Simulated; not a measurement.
Species: the manganese ion Mn12+. Configuration: [Ne] 3s2 3p1. Method: non-relativistic Kohn-Sham, BLYP, spin-unpolarised, spherical densities, point nucleus; computed with a radial shooting solver on a logarithmic mesh with Libxc functionals.

Local quantities along the radius. ELF = 1/(1 + alpha^2) is the electron localisation function; alpha = (tau - tau_W)/tau_unif compares the Pauli kinetic energy density with that of the uniform gas.

```
   r/bohr * ELF (the largest magnitude, 1, reaches the edge; | marks zero)
 0.002254 |                                                      *
 0.002521 |                                                      *
  0.00282 |                                                      *
 0.003154 |                                                      *
 0.003528 |                                                      *
 0.003946 |                                                      *
 0.004413 |                                                      *
 0.004936 |                                                      *
 0.005521 |                                                      *
 0.006176 |                                                      *
 0.006963 |                                                      *
 0.007788 |                                                      *
 0.008711 |                                                      *
 0.009744 |                                                      *
   0.0109 |                                                      *
  0.01219 |                                                      *
  0.01363 |                                                      *
  0.01525 |                                                      *
  0.01706 |                                                      *
  0.01908 |                                                      *
  0.02134 |                                                      *
  0.02387 |                                                      *
   0.0267 |                                                      *
  0.02986 |                                                      *
   0.0334 |                                                     *
  0.03736 |                                                     *
  0.04179 |                                                    *
  0.04674 |                                                  *
  0.05228 |                                               *
  0.05848 |                                          *
  0.06541 |                                  *
  0.07375 |                        *
  0.08249 |                 *
  0.09226 |              *
   0.1032 |             *
   0.1154 |                *
   0.1291 |                      *
   0.1444 |                             *
   0.1615 |                                     *
   0.1807 |                                          *
   0.2021 |                                             *
    0.226 |                                              *
   0.2528 |                                              *
   0.2828 |                                             *
   0.3163 |                                        *
   0.3538 |                             *
   0.3957 |               *
   0.4426 |      *
    0.495 |     *
   0.5537 |         *
   0.6193 |                     *
   0.6927 |                                     *
    0.781 |                                              *
   0.8736 |                                                *
   0.9771 |                                               *
    1.093 |                                            *
    1.222 |                                    *
    1.367 |                      *
    1.529 |        *
    1.711 | *
    1.913 *
     2.14 *
    2.394 *
```

On this mesh the ELF has minima near r = 0.10, 0.50 bohr, which separate the shells, and maxima near 0.25 (0.86), 0.87 (0.89).

Cost: the calculation behind this took 0.05 s of wall time on one thread of Arm Neoverse V2. The host was shared with other jobs.
